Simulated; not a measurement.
Input (CCSD(T)/def2-SVPD):

Input:
```yaml
crystal:
  periodic: [false, false, false]
  atoms:
    - {symbol: In, position_ang: [0.00000000, -0.00000000, 0.00000000]}
    - {symbol: F, position_ang: [-1.65023762, -1.00267583, 0.05747087]}
    - {symbol: F, position_ang: [0.02001512, 1.78584197, -0.73641957]}
    - {symbol: F, position_ang: [1.63022250, -0.78316614, 0.67894870]}
basis:
  gaussian:
    orbitals: def2-SVPD
magnetization: {spin_polarized: true, initial_magnetization: 2}
correlation: {method: ccsd_t, electrons: outside_noble_gas}
```

Output:

```
Functional definition: HF
integrals: 0.23 GiB planned
1089 factors; integrals over basis functions are off by at most 2.4e-4 eV
mean field: 0.53 GiB planned
mean field evaluation 1: about -13252.0116 eV, gradient 2.4e1 eV
mean field evaluation 2: about -13252.1292 eV, gradient 2.4e1 eV
mean field evaluation 4: about -13254.4798 eV, gradient 2.3e0 eV
mean field evaluation 8: about -13254.6231 eV, gradient 1.4e0 eV
mean field evaluation 16: about -13255.7353 eV, gradient 3.2e0 eV
mean field evaluation 32: about -13254.5090 eV, gradient 1.4e0 eV
mean field evaluation 64: about -13254.5564 eV, gradient 4.6e-5 eV
mean field evaluation 96: about -13255.1843 eV, gradient 4.8e-1 eV
mean field evaluation 128: about -13256.3532 eV, gradient 9.0e-6 eV
mean field evaluation 160: about -13252.3923 eV, gradient 1.6e-3 eV
mean field evaluation 192: about -13252.1928 eV, gradient 2.8e-1 eV
mean field evaluation 224: about -13255.8025 eV, gradient 9.8e-1 eV
mean field evaluation 256: about -13256.4101 eV, gradient 3.6e-1 eV
mean field evaluation 288: about -13254.4432 eV, gradient 1.6e1 eV
mean field evaluation 320: about -13256.4194 eV, gradient 6.2e-2 eV
mean field evaluation 352: about -13256.3531 eV, gradient 4.2e-2 eV
mean field evaluation 384: about -13256.3981 eV, gradient 2.5e0 eV
mean field evaluation 416: about -13255.7523 eV, gradient 3.0e-1 eV
mean field evaluation 448: about -13252.3904 eV, gradient 1.2e-1 eV
mean field evaluation 480: about -13252.5851 eV, gradient 4.6e-4 eV
mean field evaluation 512: about -13252.1947 eV, gradient 5.2e-2 eV
mean field evaluation 544: about -13252.0951 eV, gradient 3.6e-3 eV
mean field evaluation 576: about -13249.3980 eV, gradient 1.9e-1 eV
mean field evaluation 608: about -13254.2015 eV, gradient 4.0e-1 eV
mean field evaluation 640: about -13251.0006 eV, gradient 8.0e-1 eV
mean field evaluation 672: about -13249.4470 eV, gradient 7.0e-1 eV
mean field evaluation 704: about -13249.7253 eV, gradient 1.2e0 eV
mean field evaluation 736: about -13250.6425 eV, gradient 1.4e-2 eV
mean field evaluation 768: about -13254.5661 eV, gradient 6.4e-1 eV
mean field evaluation 800: about -13253.8299 eV, gradient 1.1e-3 eV
mean field evaluation 832: about -13254.6480 eV, gradient 1.3e-3 eV
mean field evaluation 864: about -13253.2790 eV, gradient 3.5e-1 eV
mean field evaluation 896: about -13252.2983 eV, gradient 1.4e0 eV
mean field evaluation 928: about -13254.2835 eV, gradient 8.9e-3 eV
mean field evaluation 960: about -13251.7173 eV, gradient 6.8e-3 eV
mean field evaluation 992: about -13251.0102 eV, gradient 1.1e-1 eV
mean field evaluation 1024: about -13256.0480 eV, gradient 4.5e0 eV
mean field evaluation 1056: about -13254.2157 eV, gradient 1.3e0 eV
mean field evaluation 1088: about -13254.2332 eV, gradient 7.6e-1 eV
mean field evaluation 1120: about -13255.7533 eV, gradient 5.8e-3 eV
mean field evaluation 1152: about -13255.3380 eV, gradient 1.3e-1 eV
mean field evaluation 1184: about -13251.8570 eV, gradient 4.9e0 eV
mean field evaluation 1216: about -13253.9401 eV, gradient 5.7e0 eV
mean field evaluation 1248: about -13250.3772 eV, gradient 2.2e1 eV
mean field evaluation 1280: about -13253.1152 eV, gradient 2.3e-2 eV
mean field evaluation 1312: about -13252.1190 eV, gradient 5.8e-1 eV
mean field evaluation 1344: about -13251.0137 eV, gradient 7.8e-3 eV
mean field evaluation 1376: about -13250.0258 eV, gradient 2.5e0 eV
mean field evaluation 1408: about -13249.9448 eV, gradient 4.7e-2 eV
mean field evaluation 1440: about -13248.8096 eV, gradient 7.9e0 eV
mean field evaluation 1472: about -13250.0773 eV, gradient 2.5e0 eV
mean field evaluation 1504: about -13250.6415 eV, gradient 1.2e-1 eV
mean field evaluation 1536: about -13249.7831 eV, gradient 7.8e-3 eV
mean field evaluation 1568: about -13255.3046 eV, gradient 5.6e-1 eV
mean field evaluation 1600: about -13254.8246 eV, gradient 1.3e0 eV
mean field evaluation 1632: about -13254.5690 eV, gradient 8.8e-3 eV
mean field evaluation 1664: about -13252.9576 eV, gradient 8.1e-1 eV
mean field evaluation 1696: about -13250.0235 eV, gradient 2.2e1 eV
mean field evaluation 1728: about -13252.3923 eV, gradient 7.0e-3 eV
mean field evaluation 1760: about -13253.4169 eV, gradient 7.1e-1 eV
mean field evaluation 1792: about -13251.0287 eV, gradient 3.9e-1 eV
mean field evaluation 1824: about -13249.7831 eV, gradient 1.0e-3 eV
mean field evaluation 1856: about -13251.8728 eV, gradient 1.4e1 eV
mean field evaluation 1888: about -13254.8753 eV, gradient 7.1e0 eV
mean field evaluation 1920: about -13251.8552 eV, gradient 2.2e1 eV
mean field evaluation 1952: about -13253.4327 eV, gradient 1.4e-3 eV
mean field evaluation 1984: about -13253.0833 eV, gradient 1.0e0 eV
mean field evaluation 2016: about -13254.2054 eV, gradient 1.0e-3 eV
mean field evaluation 2048: about -13254.5690 eV, gradient 1.5e-2 eV
mean field evaluation 2080: about -13254.5994 eV, gradient 1.1e0 eV
mean field evaluation 2112: about -13254.2050 eV, gradient 1.3e-1 eV
mean field evaluation 2144: about -13254.2463 eV, gradient 1.9e-2 eV
mean field evaluation 2176: about -13250.3754 eV, gradient 3.8e0 eV
mean field evaluation 2208: about -13251.6764 eV, gradient 3.1e-1 eV
mean field evaluation 2240: about -13256.3668 eV, gradient 1.2e0 eV
mean field evaluation 2272: about -13255.7448 eV, gradient 6.2e-1 eV
mean field evaluation 2304: about -13255.3385 eV, gradient 1.5e-1 eV
mean field evaluation 2336: about -13254.2077 eV, gradient 1.4e-4 eV
mean field evaluation 2368: about -13254.2054 eV, gradient 1.3e-2 eV
mean field evaluation 2400: about -13250.6396 eV, gradient 2.6e-1 eV
mean field evaluation 2432: about -13252.5677 eV, gradient 1.2e0 eV
mean field evaluation 2464: about -13255.5903 eV, gradient 6.7e-1 eV
mean field evaluation 2496: about -13252.0421 eV, gradient 6.4e-1 eV
mean field -13256.41959426 eV, -487.1644345651 hartree, gradient 2.3e-6 eV, S^2 2.009824; 35 other end points of the search recorded, 0 dependent functions left out
determinant -13256.41959426 eV, -487.1644345651 hartree, with singles and doubles -13273.12609178 eV, -487.7783870249 hartree
determinant -13256.35321716 eV, -487.1619952517 hartree, with singles and doubles -13273.03760073 eV, -487.7751350388 hartree
determinant -13255.75329619 eV, -487.1399485629 hartree, with singles and doubles -13272.64151098 eV, -487.7605790091 hartree
determinant -13255.34128769 eV, -487.1248075297 hartree, with singles and doubles -13272.98641583 eV, -487.7732540285 hartree
determinant -13254.64798684 eV, -487.0993291932 hartree, with singles and doubles -13272.84985591 eV, -487.7682355439 hartree
determinant -13254.56906875 eV, -487.0964290069 hartree, with singles and doubles -13272.92772203 eV, -487.7710970711 hartree
determinant -13254.55641284 eV, -487.0959639110 hartree, with singles and doubles -13272.94289085 eV, -487.7716545148 hartree
determinant -13254.28350276 eV, -487.0859346503 hartree, with singles and doubles -13270.98628673 eV, -487.6997506397 hartree
determinant -13254.24633758 eV, -487.0845688552 hartree, with singles and doubles -13272.53402265 eV, -487.7566288858 hartree
determinant -13254.20771694 eV, -487.0831495728 hartree, with singles and doubles -13270.92727517 eV, -487.6975820048 hartree
determinant -13254.20540009 eV, -487.0830644302 hartree, with singles and doubles -13272.57057959 eV, -487.7579723285 hartree
determinant -13253.82989618 eV, -487.0692649161 hartree, with singles and doubles -13272.61706926 eV, -487.7596807924 hartree
determinant -13253.43268706 eV, -487.0546677500 hartree, with singles and doubles -13270.34385073 eV, -487.6761415522 hartree
determinant -13253.31478818 eV, -487.0503350463 hartree, with singles and doubles -13271.74726855 eV, -487.7277162057 hartree
determinant -13253.26675245 eV, -487.0485697656 hartree, with singles and doubles -13272.15098923 eV, -487.7425526673 hartree
determinant -13253.11517675 eV, -487.0429994614 hartree, with singles and doubles -13270.76133109 eV, -487.6914836723 hartree
determinant -13252.58510442 eV, -487.0235196625 hartree, with singles and doubles -13270.76082088 eV, -487.6914649225 hartree
determinant -13252.39231492 eV, -487.0164347792 hartree, with singles and doubles -13270.67340901 eV, -487.6882525956 hartree
determinant -13252.19485886 eV, -487.0091784027 hartree, with singles and doubles -13270.50849422 eV, -487.6821920889 hartree
determinant -13256.41959426 eV, -487.1644345651 hartree, with singles and doubles -13273.15673455 eV, -487.7795131259 hartree
determinant -13256.35321716 eV, -487.1619952517 hartree, with singles and doubles -13273.06418628 eV, -487.7761120396 hartree
determinant -13255.75329619 eV, -487.1399485629 hartree, with singles and doubles -13272.67155275 eV, -487.7616830238 hartree
determinant -13255.34128769 eV, -487.1248075297 hartree, with singles and doubles -13273.00361800 eV, -487.7738861964 hartree
determinant -13256.41959426 eV, -487.1644345651 hartree, with singles and doubles -13273.17765680 eV, -487.7802820045 hartree
determinant -13256.35321716 eV, -487.1619952517 hartree, with singles and doubles -13273.06966535 eV, -487.7763133917 hartree
determinant -13255.75329619 eV, -487.1399485629 hartree, with singles and doubles -13272.80520569 eV, -487.7665946787 hartree
determinant -13255.34128769 eV, -487.1248075297 hartree, with singles and doubles -13273.04497917 eV, -487.7754061917 hartree
determinant -13254.64798684 eV, -487.0993291932 hartree, with singles and doubles -13272.84290904 eV, -487.7679802513 hartree
determinant -13254.56906875 eV, -487.0964290069 hartree, with singles and doubles -13272.93964290 eV, -487.7715351551 hartree
determinant -13254.55641284 eV, -487.0959639110 hartree, with singles and doubles -13272.94048735 eV, -487.7715661880 hartree
determinant -13253.82989618 eV, -487.0692649161 hartree, with singles and doubles -13272.61110795 eV, -487.7594617182 hartree
12 core orbitals not correlated, not the lowest: weight in the atoms' cores, before any rotation towards them, 0.938 or more for the frozen orbitals, at most 0.035 for the correlated occupied ones
reference -13254.55641284 eV, -487.0959639110 hartree; 13, 11 occupied and 76, 78 virtual orbitals, 1089 factors
second order -18.25539457 eV of doubles, -0.00000000 eV of singles
coupled cluster: 0.62 GiB planned
coupled cluster: 0.82 GiB planned
cycle   1  -16.98578053 eV  change    -2.6e0 eV  update   9.4e-2
cycle   2  -17.67253436 eV  change   -6.9e-1 eV  update   5.5e-2
cycle   3  -18.38764484 eV  change   -7.2e-1 eV  update   3.7e-2
cycle   4  -18.32987146 eV  change    5.8e-2 eV  update   1.3e-2
cycle   5  -18.38647748 eV  change   -5.7e-2 eV  update   6.9e-3
cycle   6  -18.36836894 eV  change    1.8e-2 eV  update   4.1e-3
cycle   7  -18.38054592 eV  change   -1.2e-2 eV  update   2.9e-3
cycle   8  -18.38462802 eV  change   -4.1e-3 eV  update   2.1e-3
cycle   9  -18.38063171 eV  change    4.0e-3 eV  update   1.2e-3
cycle  10  -18.38523825 eV  change   -4.6e-3 eV  update   6.3e-4
cycle  11  -18.38407586 eV  change    1.2e-3 eV  update   2.9e-4
cycle  12  -18.38402660 eV  change    4.9e-5 eV  update   1.3e-4
cycle  13  -18.38412982 eV  change   -1.0e-4 eV  update   7.4e-5
cycle  14  -18.38410727 eV  change    2.3e-5 eV  update   5.4e-5
cycle  15  -18.38408554 eV  change    2.2e-5 eV  update   4.4e-5
cycle  16  -18.38406822 eV  change    1.7e-5 eV  update   3.8e-5
cycle  17  -18.38405285 eV  change    1.5e-5 eV  update   3.0e-5
cycle  18  -18.38405746 eV  change   -4.6e-6 eV  update   2.0e-5
cycle  19  -18.38408382 eV  change   -2.6e-5 eV  update   1.1e-5
cycle  20  -18.38408871 eV  change   -4.9e-6 eV  update   5.6e-6
cycle  21  -18.38408300 eV  change    5.7e-6 eV  update   3.1e-6
perturbative correction -0.65801931 eV, -0.0241817636 hartree
WARN: these amplitudes may be one of several solutions (largest doubles amplitude 0.09, level shift 13.77 eV)
Total energy: -13273.59851516 eV, -487.7957482638 hartree
```

The program attaches cautions to this result: other roots. This is a triplet of InF3, whose ground state is a closed-shell singlet, at a fixed D3h geometry. The reference determinant (−13254.556 eV) is a saddle point of the unrestricted Hartree–Fock energy, not the lowest solution found (−13256.420 eV). Built on that lowest solution, CCSD is lower, while CCSD(T) is slightly higher, at −13273.587 eV.
